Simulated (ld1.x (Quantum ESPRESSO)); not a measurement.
**Pseudopotential generation for Ba (Z = 56): ultrasoft, PBEsol, fully relativistic.**

| Quantity | Value |
| --- | --- |
| Element | Ba |
| Generator | ld1.x (Quantum ESPRESSO) 7.5 |
| Type | ultrasoft |
| Functional | PBEsol |
| Relativity | fully relativistic |
| Frozen core | [Kr] 4d10 5s2 |
| Valence charge | 8 |
| Reference configuration | 5p6 5d0 6s0 6p0 (charge +2) |
| Partial waves | 6s (bound, empty): rcut 2.60, rcutus 3.45 bohr; 6s channel at 0.65 Ry: rcut 2.60, rcutus 3.45 bohr; 5p (bound): rcut 2.75, rcutus 3.60 bohr; 6p (bound, empty): rcut 2.75, rcutus 3.60 bohr; 5d (bound, empty): rcut 2.95, rcutus 3.60 bohr; 5d channel at 1.6 Ry: rcut 2.95, rcutus 3.60 bohr |
| Local potential | all-electron potential smoothed inside 2.95 bohr (lloc = -1) |
| Core correction | none |
| Augmentation charge | PSQ, inside the norm-conserving radii |

Open shells are filled in proportion to 2j + 1 (rel_dist='average').

All-electron outer shells of the reference configuration (PBEsol, scalar-relativistic, ld1.x):

```json
{"shell": "5s", "level (eV)": "-46.03", "outermost node (bohr)": "0.80", "outermost maximum (bohr)": "1.47"}
{"shell": "5p", "level (eV)": "-30.93", "outermost node (bohr)": "0.86", "outermost maximum (bohr)": "1.67"}
{"shell": "5d", "level (eV)": "-12.85", "outermost node (bohr)": "0.99", "outermost maximum (bohr)": "2.31"}
{"shell": "6s", "level (eV)": "-12.20", "outermost node (bohr)": "1.93", "outermost maximum (bohr)": "3.62"}
{"shell": "6p", "level (eV)": "-8.86", "outermost node (bohr)": "2.25", "outermost maximum (bohr)": "4.32"}
```

Task: Is the overlap operator S = 1 + Σ q|β⟩⟨β| positive definite (Bessel basis up to 400 Ry)?

Result: No: its lowest eigenvalue is -0.292, in the p3/2 channel, so the generalised eigenproblem breaks down once the basis is large enough.

Test run stopped at test 1 of 7 (negative rho).

The ghost test of this file was not conclusive. Its overlap operator is not positive definite in a basis up to 400 Ry (lowest eigenvalue s -0.06, p3/2 -0.29), so the file is unfit for use: the generalised eigenproblem breaks down once the basis is large enough, and its test numbers describe a broken file.

Timing: the run behind this took 1.2 s of wall time on one thread (processor not recorded).
